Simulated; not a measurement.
Computed with an electronic-structure code on PBE0-D4/def2-TZVP structures; ΔE is electronic, products minus reactants. CCSD(T)/CBS is the MP2 limit (def2-TZVPP, def2-QZVPP) plus CCSD(T) − MP2 in def2-TZVPP, frozen cores. For Br outer-core shells are correlated without core-valence functions, which leaves a few kJ/mol of doubt a bond. Scalar relativity is left out up to krypton. One conformer a species, not always the lowest.

Reaction (ligand exchange at the Si–C bond): `[SiH3][CH2][AlH][Br]` + `CC(N)O` → `CC(O)N[SiH3]` + `[CH3][AlH][Br]`

| species | SCS-MP2/def2-TZVPP energy (Eh) |
| --- | --- |
| `[SiH3][CH2][AlH][Br]` | -3145.39456 |
| `CC(N)O` | -210.01528 |
| `CC(O)N[SiH3]` | -500.27168 |
| `[CH3][AlH][Br]` | -2855.15234 |

Task: Work out ΔE.

Result: ΔE = (-500.27168) + (-2855.15234) − (-3145.39456) − (-210.01528) = -0.01418 Eh = -8.9 kcal/mol. CCSD(T)/CBS gives -8.1 kcal/mol.

Largest T1 diagnostic among the species: 0.011.

In def2-TZVPP, CCSD(T) changes the Hartree–Fock value by +2.3 kcal/mol (the triples alone add +0.3 kcal/mol) and MP2 changes it by +2.0 kcal/mol.

Wall times of runs on species here: CCSD(T)/def2-TZVPP single point (4 runs), 3.7 s to 4.7 min each. They ran on 2 to 4 threads of various AMD EPYC and Arm Neoverse processors, plus one NVIDIA H100 GPU for one of the runs. Shared hosts and GPUs; development build.
